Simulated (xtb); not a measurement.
xtb input (GFN2-xTB):

```bash
xtb mol.xyz --gfn 2 --sp --chrg 0 --uhf 1
```
mol.xyz:
```
3

Cu     0.00000000     0.00000000     0.00000000
Br     0.00000000     0.00000000     2.29911170
Br    -0.00000000    -0.00000000    -2.29911170
```

Output:

```
           -------------------------------------------------
          |                Calculation Setup                |
           -------------------------------------------------

           -------------------------------------------------
          |                 G F N 2 - x T B                 |
           -------------------------------------------------

        Reference                      10.1021/acs.jctc.8b01176
      * Hamiltonian:
        H0-scaling (s, p, d)           1.850000    2.230000    2.230000
        zeta-weighting                 0.500000
      * Dispersion:
        s8                             2.700000
        a1                             0.520000
        a2                             5.000000
        s9                             5.000000
      * Repulsion:
        kExp                           1.500000    1.000000
        rExp                           1.000000
      * Coulomb:
        alpha                          2.000000
        third order                    shell-resolved
        anisotropic                    true
        a3                             3.000000
        a5                             4.000000
        cn-shift                       1.200000
        cn-exp                         4.000000
        max-rad                        5.000000

          ...................................................
          :                      SETUP                      :
          :.................................................:
          :  # basis functions                  30          :
          :  # atomic orbitals                  27          :
          :  # shells                            9          :
          :  # electrons                        25          :
          :  max. iterations                   250          :
          :  Hamiltonian                  GFN2-xTB          :
          :  restarted?                      false          :
          :  GBSA solvation                  false          :
          :  PC potential                    false          :
          :  electronic temp.          300.0000000     K    :
          :  accuracy                    1.0000000          :
          :  -> integral cutoff          0.2500000E+02      :
          :  -> integral neglect         0.1000000E-07      :
          :  -> SCF convergence          0.1000000E-05 Eh   :
          :  -> wf. convergence          0.1000000E-03 e    :
          :  Broyden damping             0.4000000          :
          :  net charge                          0          :
          :  unpaired electrons                  1          :
          ...................................................

 iter      E             dE          RMSdq      gap      omega  full diag
   1    -12.1095856 -0.121096E+02  0.631E+00    8.92       0.0  T
   2    -12.1139016 -0.431608E-02  0.624E+00    8.70       1.0  T
   3    -12.1212710 -0.736941E-02  0.477E+00    9.01       1.0  T
   4    -12.0400494  0.812217E-01  0.903E+00    9.41       1.0  T
   5    -12.0251612  0.148882E-01  0.983E+00    9.26       1.0  T
   6    -12.0257347 -0.573560E-03  0.980E+00    9.27       1.0  T
   7    -12.0176622  0.807258E-02  0.102E+01    9.19       1.0  T
   8    -12.0353405 -0.176783E-01  0.102E+01    8.28       1.0  T
   9    -12.0746153 -0.392749E-01  0.665E+00    8.61       1.0  T
  10    -12.0775155 -0.290017E-02  0.653E+00    8.63       1.0  T
  11    -12.0635543  0.139612E-01  0.636E+00    9.37       1.0  T
  12    -12.1058557 -0.423013E-01  0.404E+00    9.20       1.0  T
  13    -12.1031991  0.265659E-02  0.420E+00    9.16       1.0  T
  14    -12.1048782 -0.167916E-02  0.348E+00    9.46       1.0  T
  15    -12.1065311 -0.165289E-02  0.384E+00    9.22       1.0  T
  16    -12.1253089 -0.187778E-01  0.491E-01    9.45       1.0  T
  17    -12.1204694  0.483949E-02  0.214E+00    9.40       1.0  T
  18    -12.1070313  0.134381E-01  0.347E+00    9.47       1.0  T
  19    -12.1118890 -0.485776E-02  0.311E+00    9.29       1.0  T
  20    -12.1260124 -0.141234E-01  0.303E-01    9.44       1.0  T
  21    -12.1259334  0.790838E-04  0.238E-01    9.44       1.0  T
  22    -12.1241511  0.178224E-02  0.127E+00    9.42       1.0  T
  23    -12.1244274 -0.276280E-03  0.936E-01    9.45       1.0  T
  24    -12.1208430  0.358444E-02  0.188E+00    9.39       1.0  T
  25    -12.1201686  0.674361E-03  0.192E+00    9.46       1.0  T
  26    -12.1194683  0.700333E-03  0.208E+00    9.38       1.0  T
  27    -12.1216760 -0.220770E-02  0.163E+00    9.45       1.0  T
  28    -12.1207540  0.921971E-03  0.189E+00    9.39       1.0  T
  29    -12.1224011 -0.164707E-02  0.149E+00    9.45       1.0  T
  30    -12.1215832  0.817861E-03  0.174E+00    9.40       1.0  T
  31    -12.1234192 -0.183603E-02  0.126E+00    9.45       1.0  T
  32    -12.1225422  0.877038E-03  0.154E+00    9.40       1.0  T
  33    -12.1243353 -0.179309E-02  0.102E+00    9.45       1.0  T
  34    -12.1234867  0.848641E-03  0.132E+00    9.41       1.0  T
  35    -12.1250405 -0.155382E-02  0.776E-01    9.44       1.0  T
  36    -12.1243372  0.703252E-03  0.108E+00    9.42       1.0  T
  37    -12.1255252 -0.118801E-02  0.556E-01    9.44       1.0  T
  38    -12.1250263  0.498964E-03  0.837E-01    9.42       1.0  T
  39    -12.1258170 -0.790694E-03  0.366E-01    9.44       1.0  T
  40    -12.1255137  0.303282E-03  0.605E-01    9.42       1.0  T
  41    -12.1259644 -0.450687E-03  0.216E-01    9.43       1.0  T
  42    -12.1258064  0.157959E-03  0.406E-01    9.43       1.0  T
  43    -12.1260236 -0.217210E-03  0.109E-01    9.43       1.0  T
  44    -12.1259530  0.705872E-04  0.252E-01    9.43       1.0  T
  45    -12.1260412 -0.881855E-04  0.431E-02    9.43       1.3  T
  46    -12.1260142  0.269847E-04  0.146E-01    9.43       1.0  T
  47    -12.1260446 -0.303625E-04  0.724E-03    9.43       8.0  T
  48    -12.1260348  0.976881E-05  0.829E-02    9.43       1.0  T
  49    -12.1260429 -0.809225E-05  0.357E-02    9.43       1.6  T
  50    -12.1260435 -0.566319E-06  0.292E-02    9.43       2.0  T
  51    -12.1260445 -0.105521E-05  0.108E-02    9.43       5.4  T
  52    -12.1260447 -0.145198E-06  0.391E-03    9.43      14.8  T
  53    -12.1260447 -0.232809E-07  0.479E-04    9.43     120.5  T
  54    -12.1260447 -0.207878E-09  0.906E-05    9.43     637.5  T

   *** convergence criteria satisfied after 54 iterations ***

         #    Occupation            Energy/Eh            Energy/eV
      -------------------------------------------------------------
         1        2.0000           -0.8672884             -23.6001
       ...           ...                  ...                  ...
         7        2.0000           -0.4493802             -12.2283
         8        2.0000           -0.4489021             -12.2152
         9        2.0000           -0.4489021             -12.2152
        10        1.9296           -0.4407107             -11.9923
        11        1.9296           -0.4407107             -11.9923
        12        1.5704           -0.4385283             -11.9330
        13        1.5704           -0.4385283             -11.9330 (HOMO)
        14                         -0.0919926              -2.5032 (LUMO)
        15                         -0.0919926              -2.5032
        16                         -0.0444667              -1.2100
        17                         -0.0029264              -0.0796
        18                          0.0140941               0.3835
       ...                                ...                  ...
        27                          0.6907723              18.7969
      -------------------------------------------------------------
                  HL-Gap            0.3465357 Eh            9.4297 eV
             Fermi-level           -0.3517597 Eh           -9.5719 eV

 SCC (total)                   0 d,  0 h,  0 min,  0.011 sec
 SCC setup                      ...        0 min,  0.000 sec (  0.618%)
 Dispersion                     ...        0 min,  0.000 sec (  0.130%)
 classical contributions        ...        0 min,  0.000 sec (  0.103%)
 integral evaluation            ...        0 min,  0.001 sec (  6.490%)
 iterations                     ...        0 min,  0.009 sec ( 81.870%)
 molecular gradient             ...        0 min,  0.001 sec (  9.611%)
 printout                       ...        0 min,  0.000 sec (  1.079%)

         :::::::::::::::::::::::::::::::::::::::::::::::::::::
         ::                     SUMMARY                     ::
         :::::::::::::::::::::::::::::::::::::::::::::::::::::
         :: total energy             -12.121023143157 Eh    ::
         :: gradient norm              0.009158166143 Eh/a0 ::
         :: HOMO-LUMO gap              9.429715833935 eV    ::
         ::.................................................::
         :: SCC energy               -12.126044866439 Eh    ::
         :: -> isotropic ES            0.022425387288 Eh    ::
         :: -> anisotropic ES          0.004262739519 Eh    ::
         :: -> anisotropic XC         -0.031755133390 Eh    ::
         :: -> dispersion             -0.002038763536 Eh    ::
         :: repulsion energy           0.005021723282 Eh    ::
         :: add. restraining           0.000000000000 Eh    ::
         :: total charge               0.000000000013 e     ::
         :::::::::::::::::::::::::::::::::::::::::::::::::::::

           -------------------------------------------------
          |                Property Printout                |
           -------------------------------------------------

    * Orbital Energies and Occupations

         #    Occupation            Energy/Eh            Energy/eV
      -------------------------------------------------------------
         1        2.0000           -0.8672884             -23.6001
         2        2.0000           -0.8569478             -23.3187
         3        2.0000           -0.5015953             -13.6491
         4        2.0000           -0.4675016             -12.7214
         5        2.0000           -0.4653336             -12.6624
         6        2.0000           -0.4653336             -12.6624
         7        2.0000           -0.4493802             -12.2283
         8        2.0000           -0.4489021             -12.2152
         9        2.0000           -0.4489021             -12.2152
        10        1.9296           -0.4407107             -11.9923
        11        1.9296           -0.4407107             -11.9923
        12        1.5704           -0.4385283             -11.9330
        13        1.5704           -0.4385283             -11.9330 (HOMO)
        14                         -0.0919926              -2.5032 (LUMO)
        15                         -0.0919926              -2.5032
        16                         -0.0444667              -1.2100
        17                         -0.0029264              -0.0796
        18                          0.0140941               0.3835
        19                          0.0140941               0.3835
        20                          0.0150937               0.4107
        21                          0.0150937               0.4107
        22                          0.0355216               0.9666
        23                          0.0355216               0.9666
        24                          0.0418424               1.1386
       ...                                ...                  ...
        27                          0.6907723              18.7969
      -------------------------------------------------------------
                  HL-Gap            0.3465357 Eh            9.4297 eV
             Fermi-level           -0.3517597 Eh           -9.5719 eV

     #   Z          covCN         q      C6AA      α(0)
     1  29 Cu       1.636     0.375   143.360    27.264
     2  35 Br       0.818    -0.188   189.947    22.221
     3  35 Br       0.818    -0.188   189.947    22.221
Note: The following floating-point exceptions are signalling: IEEE_DENORMAL
normal termination of xtb

 Mol. C6AA /au·bohr⁶  :       1537.159417
 Mol. C8AA /au·bohr⁸  :     105419.264523
 Mol. α(0) /au        :         71.705040

Wiberg/Mayer (AO) data.
largest (>0.10) Wiberg bond orders for each atom

 ---------------------------------------------------------------------------
     #   Z sym  total        # sym  WBO       # sym  WBO       # sym  WBO
 ---------------------------------------------------------------------------
     1  29 Cu   1.630 --     2 Br   0.815     3 Br   0.815
     2  35 Br   0.929 --     1 Cu   0.815     3 Br   0.114
     3  35 Br   0.929 --     1 Cu   0.815     2 Br   0.114
 ---------------------------------------------------------------------------

Topologies differ in total number of bonds
Writing topology from bond orders to xtbtopo.mol

molecular dipole:
                 x           y           z       tot (Debye)
 q only:        0.000       0.000       0.000
   full:        0.000       0.000      -0.000       0.000
molecular quadrupole (traceless):
                xx          xy          yy          xz          yz          zz
 q only:        3.542       0.000       3.542       0.000       0.000      -7.083
  q+dip:       10.695       0.000      10.695      -0.000      -0.000     -21.389
   full:       11.741      -0.000      11.741      -0.000      -0.000     -23.482

           -------------------------------------------------
          | TOTAL ENERGY              -12.121023143157 Eh   |
          | GRADIENT NORM               0.009158166143 Eh/α |
          | HOMO-LUMO GAP               9.429715833935 eV   |
           -------------------------------------------------

------------------------------------------------------------------------
------------------------------------------------------------------------
 total:
 SCF:
```
